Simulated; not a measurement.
Ideal-gas functions of `[SeH][SiH]1CO1` at 500 K and 1 bar, from a frequency run at PBE0-D4/def2-TZVP.

Molar mass 139.09 g/mol, point group C1 (symmetry number 1), electronic degeneracy 1, moments of inertia 39.011, 309.083, 313.283 u Å². Harmonic wavenumbers (cm⁻¹, unscaled): 163, 173, 222, 382, 586, 625, 737, 753, 771, 846, 1036, 1105, 1135, 1465, 2263, 2444, 3097, 3177.

Use S(trans) = R[1.5 ln M + 2.5 ln T − 1.1517]; rotational temperatures θ = 24.2544 K / I; S(rot) = R[ln(√π/σ · √(T³/θAθBθC)) + 1.5]; for each mode x = 1.438777 ν̃/T, S = R[x/(eˣ − 1) − ln(1 − e⁻ˣ)] and H = RT x/(eˣ − 1); 1 cm⁻¹ = 0.0119627 kJ/mol; R = 8.31446 J/(mol·K).

Problem. By hand: the entropy, in J/(mol·K).

Solution. Translation 181.2. Rotation: θ = 0.6217, 0.0785, 0.0774 K, giving 117.9. Vibration, mode by mode: 14.68, 14.20, 12.18, 7.93, 4.89, 4.47, 3.47, 3.34, 3.21, 2.71, 1.76, 1.50, 1.40, 0.65, 0.09, 0.06, 0.01, 0.01, in all 76.6. Electronic 0.0. Sum 375.7 J/(mol·K).

Problem. By hand: H − E and G − E in kJ/mol, counted from the electronic energy.

Solution. Zero-point energy ½ × 20980 × 0.0119627 = 125.5; thermal vibration 21.4; translation, rotation and pV give 4 RT = 16.6. H − E = 163.5 kJ/mol, and G − E = 163.5 − 500 × 375.7/1000 = -24.3 kJ/mol.

Vibration gives 20 % of the entropy. The sum counts one conformer and one mirror image; others add a mixing term.

Wall-clock times of runs on this molecule (8 atoms): PBE0-D4/def2-TZVP relaxation, 20 s; PBE0-D4/def2-TZVP vibrational analysis, 79 s. They ran on 4 threads of Arm Neoverse V2. The hosts were shared with other jobs. The program was a development build.
